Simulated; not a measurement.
Molecular dynamics of CH3BF2

Input:

```yaml
crystal:
  periodic: [false, false, false]
  atoms:
    - { symbol: B, position_ang: [-0.016246, 0.001343, -0.020286] }
    - { symbol: F, position_ang: [0.007411, -0.00045, 1.305859] }
    - { symbol: F, position_ang: [1.166714, -0.004175, -0.617644] }
    - { symbol: C, position_ang: [-1.364454, 0.003986, -0.809256] }
    - { symbol: H, position_ang: [-1.939584, -0.906105, -0.565253] }
    - { symbol: H, position_ang: [-1.99009, 0.854959, -0.490776] }
    - { symbol: H, position_ang: [-1.225751, 0.050441, -1.898345] }
basis:
  gaussian: { orbitals: def2-SVP }
hamiltonian:
  xc: b3lyp
md:
  timestep: 1.0
  n_steps: 150
  ensemble: nvt_nose_hoover
  temperature: 500.0
  initial_velocities: maxwell_boltzmann
  seed: 913634
  nose_hoover: { tau: 50.0, chain_length: 5 }
```

Launched with:

```bash
$ dft run input.yaml --threads 1 --pin off --max-ram 2048MiB --backend cpu --events-out ev --progress --plain --runs-dir out
```

It starts from a relaxed structure.

Output, in part (one step line in 2, the closing report, with atoms numbered from 0):

```
md step     0: t =     0.00 fs  T =   500.0 K  F+E_penalty+E_count = -7194.31493733 eV  E_kin = 0.323150 eV  conserved = -7193.99178733 eV  (23 SCF iters)
md step     2: t =     2.00 fs  T =   432.8 K  F+E_penalty+E_count = -7194.26977482 eV  E_kin = 0.279719 eV  conserved = -7193.99006856 eV  (23 SCF iters)
md step     4: t =     4.00 fs  T =   334.7 K  F+E_penalty+E_count = -7194.20628658 eV  E_kin = 0.216287 eV  conserved = -7193.99012896 eV  (23 SCF iters)
md step     6: t =     6.00 fs  T =   232.9 K  F+E_penalty+E_count = -7194.13988984 eV  E_kin = 0.150555 eV  conserved = -7193.98974179 eV  (23 SCF iters)
md step     8: t =     8.00 fs  T =   167.1 K  F+E_penalty+E_count = -7194.09597497 eV  E_kin = 0.107998 eV  conserved = -7193.98878417 eV  (24 SCF iters)
md step    10: t =    10.00 fs  T =   189.5 K  F+E_penalty+E_count = -7194.11174461 eV  E_kin = 0.122469 eV  conserved = -7193.99069500 eV  (23 SCF iters)
md step    12: t =    12.00 fs  T =   181.1 K  F+E_penalty+E_count = -7194.10454578 eV  E_kin = 0.117065 eV  conserved = -7193.98980434 eV  (23 SCF iters)
md step    14: t =    14.00 fs  T =   188.3 K  F+E_penalty+E_count = -7194.10794520 eV  E_kin = 0.121700 eV  conserved = -7193.98967867 eV  (24 SCF iters)
md step    16: t =    16.00 fs  T =   223.0 K  F+E_penalty+E_count = -7194.12959996 eV  E_kin = 0.144102 eV  conserved = -7193.99049438 eV  (23 SCF iters)
md step    18: t =    18.00 fs  T =   237.6 K  F+E_penalty+E_count = -7194.13559243 eV  E_kin = 0.153550 eV  conserved = -7193.98904325 eV  (23 SCF iters)
md step    20: t =    20.00 fs  T =   311.4 K  F+E_penalty+E_count = -7194.18216319 eV  E_kin = 0.201281 eV  conserved = -7193.99059069 eV  (23 SCF iters)
md step    22: t =    22.00 fs  T =   344.5 K  F+E_penalty+E_count = -7194.19983080 eV  E_kin = 0.222623 eV  conserved = -7193.99056180 eV  (23 SCF iters)
md step    24: t =    24.00 fs  T =   322.2 K  F+E_penalty+E_count = -7194.18082419 eV  E_kin = 0.208237 eV  conserved = -7193.98984261 eV  (24 SCF iters)
md step    26: t =    26.00 fs  T =   286.7 K  F+E_penalty+E_count = -7194.15475578 eV  E_kin = 0.185303 eV  conserved = -7193.99059917 eV  (23 SCF iters)
md step    28: t =    28.00 fs  T =   205.3 K  F+E_penalty+E_count = -7194.09699169 eV  E_kin = 0.132701 eV  conserved = -7193.98881303 eV  (24 SCF iters)
md step    30: t =    30.00 fs  T =   201.4 K  F+E_penalty+E_count = -7194.09179592 eV  E_kin = 0.130186 eV  conserved = -7193.98909841 eV  (24 SCF iters)
md step    32: t =    32.00 fs  T =   261.0 K  F+E_penalty+E_count = -7194.12756451 eV  E_kin = 0.168714 eV  conserved = -7193.99020730 eV  (23 SCF iters)
md step    34: t =    34.00 fs  T =   314.8 K  F+E_penalty+E_count = -7194.15606371 eV  E_kin = 0.203440 eV  conserved = -7193.98910203 eV  (23 SCF iters)
md step    36: t =    36.00 fs  T =   406.1 K  F+E_penalty+E_count = -7194.20999170 eV  E_kin = 0.262475 eV  conserved = -7193.99082864 eV  (23 SCF iters)
md step    38: t =    38.00 fs  T =   426.2 K  F+E_penalty+E_count = -7194.21390976 eV  E_kin = 0.275458 eV  conserved = -7193.99004922 eV  (23 SCF iters)
md step    40: t =    40.00 fs  T =   416.0 K  F+E_penalty+E_count = -7194.19794807 eV  E_kin = 0.268865 eV  conserved = -7193.98911601 eV  (24 SCF iters)
md step    42: t =    42.00 fs  T =   431.6 K  F+E_penalty+E_count = -7194.20078167 eV  E_kin = 0.278972 eV  conserved = -7193.99066230 eV  (23 SCF iters)
md step    44: t =    44.00 fs  T =   389.6 K  F+E_penalty+E_count = -7194.16328159 eV  E_kin = 0.251789 eV  conserved = -7193.98909689 eV  (23 SCF iters)
md step    46: t =    46.00 fs  T =   358.6 K  F+E_penalty+E_count = -7194.13646620 eV  E_kin = 0.231757 eV  conserved = -7193.99044748 eV  (23 SCF iters)
md step    48: t =    48.00 fs  T =   266.5 K  F+E_penalty+E_count = -7194.06928872 eV  E_kin = 0.172247 eV  conserved = -7193.98995286 eV  (23 SCF iters)
md step    50: t =    50.00 fs  T =   146.5 K  F+E_penalty+E_count = -7193.98511219 eV  E_kin = 0.094664 eV  conserved = -7193.98809544 eV  (23 SCF iters)
md step    52: t =    52.00 fs  T =   129.3 K  F+E_penalty+E_count = -7193.97211644 eV  E_kin = 0.083566 eV  conserved = -7193.98948694 eV  (23 SCF iters)
md step    54: t =    54.00 fs  T =   152.1 K  F+E_penalty+E_count = -7193.98195957 eV  E_kin = 0.098296 eV  conserved = -7193.98823472 eV  (23 SCF iters)
md step    56: t =    56.00 fs  T =   282.5 K  F+E_penalty+E_count = -7194.06148080 eV  E_kin = 0.182601 eV  conserved = -7193.98913001 eV  (23 SCF iters)
md step    58: t =    58.00 fs  T =   452.6 K  F+E_penalty+E_count = -7194.16274105 eV  E_kin = 0.292500 eV  conserved = -7193.99081332 eV  (23 SCF iters)
md step    60: t =    60.00 fs  T =   524.0 K  F+E_penalty+E_count = -7194.19367638 eV  E_kin = 0.338647 eV  conserved = -7193.98902058 eV  (23 SCF iters)
md step    62: t =    62.00 fs  T =   587.1 K  F+E_penalty+E_count = -7194.22077811 eV  E_kin = 0.379418 eV  conserved = -7193.98997368 eV  (23 SCF iters)
md step    64: t =    64.00 fs  T =   588.9 K  F+E_penalty+E_count = -7194.20648558 eV  E_kin = 0.380629 eV  conserved = -7193.98936690 eV  (23 SCF iters)
md step    66: t =    66.00 fs  T =   572.4 K  F+E_penalty+E_count = -7194.18124345 eV  E_kin = 0.369937 eV  conserved = -7193.98840847 eV  (23 SCF iters)
md step    68: t =    68.00 fs  T =   579.6 K  F+E_penalty+E_count = -7194.17527080 eV  E_kin = 0.374628 eV  conserved = -7193.99059577 eV  (23 SCF iters)
md step    70: t =    70.00 fs  T =   476.4 K  F+E_penalty+E_count = -7194.09540133 eV  E_kin = 0.307905 eV  conserved = -7193.98843656 eV  (23 SCF iters)
md step    72: t =    72.00 fs  T =   390.8 K  F+E_penalty+E_count = -7194.03197870 eV  E_kin = 0.252579 eV  conserved = -7193.98866533 eV  (23 SCF iters)
md step    74: t =    74.00 fs  T =   321.9 K  F+E_penalty+E_count = -7193.98139759 eV  E_kin = 0.208076 eV  conserved = -7193.98923777 eV  (23 SCF iters)
md step    76: t =    76.00 fs  T =   254.0 K  F+E_penalty+E_count = -7193.92983104 eV  E_kin = 0.164133 eV  conserved = -7193.98663557 eV  (23 SCF iters)
md step    78: t =    78.00 fs  T =   338.1 K  F+E_penalty+E_count = -7193.98174926 eV  E_kin = 0.218501 eV  conserved = -7193.98916433 eV  (23 SCF iters)
md step    80: t =    80.00 fs  T =   423.3 K  F+E_penalty+E_count = -7194.03040737 eV  E_kin = 0.273586 eV  conserved = -7193.98907131 eV  (23 SCF iters)
md step    82: t =    82.00 fs  T =   475.1 K  F+E_penalty+E_count = -7194.05655085 eV  E_kin = 0.307064 eV  conserved = -7193.98856219 eV  (24 SCF iters)
md step    84: t =    84.00 fs  T =   512.8 K  F+E_penalty+E_count = -7194.07562673 eV  E_kin = 0.331409 eV  conserved = -7193.99021853 eV  (23 SCF iters)
md step    86: t =    86.00 fs  T =   447.0 K  F+E_penalty+E_count = -7194.02473114 eV  E_kin = 0.288916 eV  conserved = -7193.98787946 eV  (23 SCF iters)
md step    88: t =    88.00 fs  T =   432.8 K  F+E_penalty+E_count = -7194.01134199 eV  E_kin = 0.279728 eV  conserved = -7193.98861291 eV  (23 SCF iters)
md step    90: t =    90.00 fs  T =   434.2 K  F+E_penalty+E_count = -7194.00853325 eV  E_kin = 0.280646 eV  conserved = -7193.98950218 eV  (23 SCF iters)
md step    92: t =    92.00 fs  T =   394.7 K  F+E_penalty+E_count = -7193.97699192 eV  E_kin = 0.255064 eV  conserved = -7193.98752885 eV  (23 SCF iters)
md step    94: t =    94.00 fs  T =   433.0 K  F+E_penalty+E_count = -7193.99981044 eV  E_kin = 0.279816 eV  conserved = -7193.98932789 eV  (23 SCF iters)
md step    96: t =    96.00 fs  T =   441.5 K  F+E_penalty+E_count = -7194.00067189 eV  E_kin = 0.285311 eV  conserved = -7193.98842222 eV  (23 SCF iters)
md step    98: t =    98.00 fs  T =   487.6 K  F+E_penalty+E_count = -7194.02544396 eV  E_kin = 0.315152 eV  conserved = -7193.98692068 eV  (23 SCF iters)
md step   100: t =   100.00 fs  T =   653.2 K  F+E_penalty+E_count = -7194.13098583 eV  E_kin = 0.422162 eV  conserved = -7193.98948054 eV  (23 SCF iters)
md step   102: t =   102.00 fs  T =   779.8 K  F+E_penalty+E_count = -7194.20765158 eV  E_kin = 0.503956 eV  conserved = -7193.98857000 eV  (23 SCF iters)
md step   104: t =   104.00 fs  T =   869.3 K  F+E_penalty+E_count = -7194.26356759 eV  E_kin = 0.561852 eV  conserved = -7193.99013156 eV  (23 SCF iters)
md step   106: t =   106.00 fs  T =   818.4 K  F+E_penalty+E_count = -7194.22842944 eV  E_kin = 0.528941 eV  conserved = -7193.99008754 eV  (24 SCF iters)
md step   108: t =   108.00 fs  T =   643.6 K  F+E_penalty+E_count = -7194.11204857 eV  E_kin = 0.415928 eV  conserved = -7193.98757407 eV  (23 SCF iters)
md step   110: t =   110.00 fs  T =   511.3 K  F+E_penalty+E_count = -7194.02771587 eV  E_kin = 0.330438 eV  conserved = -7193.98900590 eV  (24 SCF iters)
md step   112: t =   112.00 fs  T =   374.6 K  F+E_penalty+E_count = -7193.93753480 eV  E_kin = 0.242074 eV  conserved = -7193.98736832 eV  (23 SCF iters)
md step   114: t =   114.00 fs  T =   318.3 K  F+E_penalty+E_count = -7193.90159586 eV  E_kin = 0.205713 eV  conserved = -7193.98807733 eV  (23 SCF iters)
md step   116: t =   116.00 fs  T =   310.3 K  F+E_penalty+E_count = -7193.89691373 eV  E_kin = 0.200516 eV  conserved = -7193.98907619 eV  (24 SCF iters)
md step   118: t =   118.00 fs  T =   259.7 K  F+E_penalty+E_count = -7193.86263916 eV  E_kin = 0.167837 eV  conserved = -7193.98812277 eV  (24 SCF iters)
md step   120: t =   120.00 fs  T =   231.7 K  F+E_penalty+E_count = -7193.84339665 eV  E_kin = 0.149723 eV  conserved = -7193.98774751 eV  (23 SCF iters)
md step   122: t =   122.00 fs  T =   263.5 K  F+E_penalty+E_count = -7193.86266487 eV  E_kin = 0.170299 eV  conserved = -7193.98744218 eV  (23 SCF iters)
md step   124: t =   124.00 fs  T =   388.2 K  F+E_penalty+E_count = -7193.94174751 eV  E_kin = 0.250890 eV  conserved = -7193.98749286 eV  (24 SCF iters)
md step   126: t =   126.00 fs  T =   583.8 K  F+E_penalty+E_count = -7194.06753070 eV  E_kin = 0.377292 eV  conserved = -7193.98939608 eV  (23 SCF iters)
md step   128: t =   128.00 fs  T =   706.2 K  F+E_penalty+E_count = -7194.14341748 eV  E_kin = 0.456408 eV  conserved = -7193.98924619 eV  (24 SCF iters)
md step   130: t =   130.00 fs  T =   757.7 K  F+E_penalty+E_count = -7194.17367164 eV  E_kin = 0.489700 eV  conserved = -7193.98901300 eV  (24 SCF iters)
md step   132: t =   132.00 fs  T =   736.3 K  F+E_penalty+E_count = -7194.15876051 eV  E_kin = 0.475859 eV  conserved = -7193.99000139 eV  (24 SCF iters)
md step   134: t =   134.00 fs  T =   623.4 K  F+E_penalty+E_count = -7194.08159156 eV  E_kin = 0.402901 eV  conserved = -7193.98698989 eV  (23 SCF iters)
md step   136: t =   136.00 fs  T =   605.5 K  F+E_penalty+E_count = -7194.07084714 eV  E_kin = 0.391357 eV  conserved = -7193.98850648 eV  (23 SCF iters)
md step   138: t =   138.00 fs  T =   616.7 K  F+E_penalty+E_count = -7194.07770402 eV  E_kin = 0.398541 eV  conserved = -7193.98862128 eV  (23 SCF iters)
md step   140: t =   140.00 fs  T =   618.4 K  F+E_penalty+E_count = -7194.07855439 eV  E_kin = 0.399662 eV  conserved = -7193.98849881 eV  (23 SCF iters)
md step   142: t =   142.00 fs  T =   593.4 K  F+E_penalty+E_count = -7194.06394055 eV  E_kin = 0.383499 eV  conserved = -7193.98989998 eV  (23 SCF iters)
md step   144: t =   144.00 fs  T =   485.4 K  F+E_penalty+E_count = -7193.99144153 eV  E_kin = 0.313721 eV  conserved = -7193.98686423 eV  (24 SCF iters)
md step   146: t =   146.00 fs  T =   494.0 K  F+E_penalty+E_count = -7193.99834716 eV  E_kin = 0.319274 eV  conserved = -7193.98794047 eV  (23 SCF iters)
md step   148: t =   148.00 fs  T =   566.8 K  F+E_penalty+E_count = -7194.04723907 eV  E_kin = 0.366322 eV  conserved = -7193.98947637 eV  (23 SCF iters)
md step   150: t =   150.00 fs  T =   574.7 K  F+E_penalty+E_count = -7194.05178591 eV  E_kin = 0.371441 eV  conserved = -7193.98843183 eV  (24 SCF iters)
Total energy: -7194.05197578 eV, -264.3765338064 hartree
Atom 0 at     0.049951     0.039910     0.004011 Å, force    -1.425012    -0.482659    -0.720606 eV/Å
Atom 1 at    -0.071622     0.172845     1.326987 Å, force     1.301658    -0.024959    -0.392175 eV/Å
Atom 2 at     1.156425    -0.196466    -0.685387 Å, force     0.566047     0.243033     1.137175 eV/Å
Atom 3 at    -1.302491     0.009996    -0.778634 Å, force     0.057355    -1.143180     0.127337 eV/Å
Atom 4 at    -1.221368     0.195292    -1.868049 Å, force    -0.175063    -0.165270     0.360807 eV/Å
Atom 5 at    -1.739777    -1.028942    -0.556471 Å, force     0.399495     1.062584    -0.504196 eV/Å
Atom 6 at    -1.959016     0.705760    -0.276722 Å, force    -0.724479     0.510451    -0.008342 eV/Å
Dipole moment:    -0.177830     0.014657    -0.100043 e Å
```

All steps were run. The conserved energy stayed within 0.76 meV per atom of its start (net change 0.48 meV per atom), so the integration is sound. A run of 0.15 ps of so small a system gives no equilibrium averages.

The same pairs are bonded in the first frame and the last. Pairs count as bonded within 1.25 times the sum of covalent radii (0.12 Å more for H–H).

Last frame:

```xyz
7
Properties=species:S:1:pos:R:3
B 0.050 0.040 0.004
F -0.072 0.173 1.327
F 1.156 -0.197 -0.685
C -1.302 0.010 -0.779
H -1.221 0.195 -1.868
H -1.740 -1.029 -0.556
H -1.959 0.706 -0.277
```

Run time: 6.5 min on 1 thread of AMD EPYC 7R43 64-Core Processor (Zen 3) (shared host), peak memory 0.14 GiB.
